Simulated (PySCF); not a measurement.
2-chloropent-1-en-4-yne (C₅H₅Cl), SMILES C#CCC(=C)Cl. Atoms are numbered in the order given.

```xyz
11

C      2.5879    -0.1114     1.0563
C      1.6568    -0.5469     0.4179
C      0.5275    -1.0729    -0.3508
C     -0.7726    -0.3411    -0.1062
C     -1.8745    -0.8850     0.4110
Cl    -0.7438     1.3450    -0.5831
H      3.4128     0.2780     1.6221
H      0.7678    -1.0199    -1.4280
H      0.3767    -2.1381    -0.1096
H     -2.7881    -0.3052     0.5499
H     -1.8743    -1.9362     0.7086
```
Charge 0, spin multiplicity 1.

Coordinates come from a B3LYP-D3(BJ)/def2-SVP optimisation. Other conformers were not sampled.

These are PBE/def2-TZVP in PySCF values and carry that method's errors.

Atomic charges (e):

| atom | Löwdin | IAO | meta-Löwdin |
|---|---|---|---|
| C1 | -0.10 | -0.24 | -0.21 |
| C2 | -0.11 | -0.02 | -0.03 |
| C3 | -0.24 | -0.28 | -0.21 |
| C4 | -0.47 | 0.02 | 0.04 |
| C5 | -0.21 | -0.34 | -0.28 |
| Cl6 | 0.39 | -0.03 | -0.05 |
| H7 | 0.13 | 0.20 | 0.17 |
| H8 | 0.17 | 0.18 | 0.15 |
| H9 | 0.17 | 0.18 | 0.15 |
| H10 | 0.13 | 0.17 | 0.14 |
| H11 | 0.13 | 0.16 | 0.13 |

Computed Mayer and Wiberg (Löwdin basis) orders of the bonds:
```tsv
bond	Mayer	Wiberg
C1–C2	2.71	2.96
C2–C3	1.15	1.29
C3–C4	0.97	1.19
C4–C5	1.88	2.12
C4–Cl6	1.07	1.64
C1–H7	1.00	0.92
C3–H8	0.92	0.80
C3–H9	0.93	0.80
C5–H10	0.94	0.88
C5–H11	0.94	0.87
```
